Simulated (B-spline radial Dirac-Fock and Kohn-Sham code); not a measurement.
Rf: input and output of one calculation

ΔSCF core binding energies without Breit or QED terms, calculated with a radial B-spline solver. Keys: rel is the Hamiltonian (dirac, or spin-free x2c and nr, where L3 and M5 stand for the whole 2p and 3d shells), method is hf or an exchange,correlation pair (spin-unpolarised, also for the hole states), nuc the nuclear model, radius_factor scales its radius, rmax is the box in bohr, h the logarithmic mesh step, order the B-spline order, points the quadrature points per cell, c_factor scales the speed of light, and damp, ndamp, maxit and tol steer the iteration. The run stops when the commutator error falls below 10·tol·max(1, Z/10), or the numerical noise floor, and the energy has settled to about 1e-8 Ha; the virial ratio is −V/T.

Input (task.json):

```json
{"items": [{"Z": 104, "q": 0, "cfg": [[1, 0, 2], [2, 0, 2], [2, 1, 6], [3, 0, 2], [3, 1, 6], [3, 2, 10], [4, 0, 2], [4, 1, 6], [4, 2, 10], [4, 3, 14], [5, 0, 2], [5, 1, 6], [5, 2, 10], [5, 3, 14], [6, 0, 2], [6, 1, 6], [6, 2, 2], [7, 0, 2]], "A": 267, "rrms": 5.9532, "do": "settings", "holes": ["K", "L3", "M5"],
  "settings": [{"rel": "dirac", "method": "lda,vwn", "nuc": "fermi", "radius_factor": 1.0, "rmax": 45.0, "h": 0.3, "order": 8, "points": 10, "c_factor": 1.0, "maxit": 95, "damp": 0.5, "ndamp": 3, "tol": 1e-08, "cfg": "1s2 2s2 2p6 3s2 3p6 3d10 4s2 4p6 4d10 4f14 5s2 5p6 5d10 5f14 6s2 6p6 6d2 7s2 7p3"}]}]}
```

Command: `python xray2_run.py task.json out`

Ground-state iterations:

```
iter   energy (Ha)        error
   1   -38689.40378063  5.18e+00
   2   -38565.37030691  1.39e+00
   3   -38665.54843869  1.20e+00
   4   -38691.88818582  2.47e-01
   5   -38525.35669936  1.39e+00
   6   -38690.39181972  4.71e-01
   7   -38693.33839523  1.22e-01
   8   -38691.89354053  4.27e-02
   9   -38692.57482301  1.42e-01
  10   -38692.60772240  1.41e-01
  11   -38692.71343295  1.36e-01
  12   -38692.73404712  1.35e-01
  13   -38692.72821199  1.35e-01
  14   -38692.73848095  1.34e-01
  15   -38692.72243037  1.35e-01
  23   -38572.94599653  1.24e+00
  31   -38692.49490495  1.47e-01
  39   -38691.89714815  4.39e-02
  47   -38692.49474422  1.46e-01
  55   -38693.29560020  1.04e-01
  63   -38693.18821534  1.10e-01
  71   -38693.32164302  1.00e-01
  79   -38693.20567677  1.09e-01
  87   -38693.31798989  1.01e-01
  95   -38691.84532806  6.66e-02
```

The ground state had not converged after 95 iterations, with total energy -38691.84533 Ha, virial ratio 1.75431 and highest orbital energy 1.14 eV. Holes are computed only in closed shells, and unreliable hole states are left out.

Task: One setting is unsound. Which, and why?

Result: cfg describes an anion whose outer electrons are not bound. With the default settings (Dirac Hartree-Fock): The ground state converged in 12 iterations, with total energy -38692.68630 Ha, virial ratio 1.75450 and highest orbital energy -5.12 eV. ΔSCF binding energies: K (1s) 157948.7 eV, L3 (2p3/2) 22964.5 eV, M5 (3d5/2) 5029.9 eV.
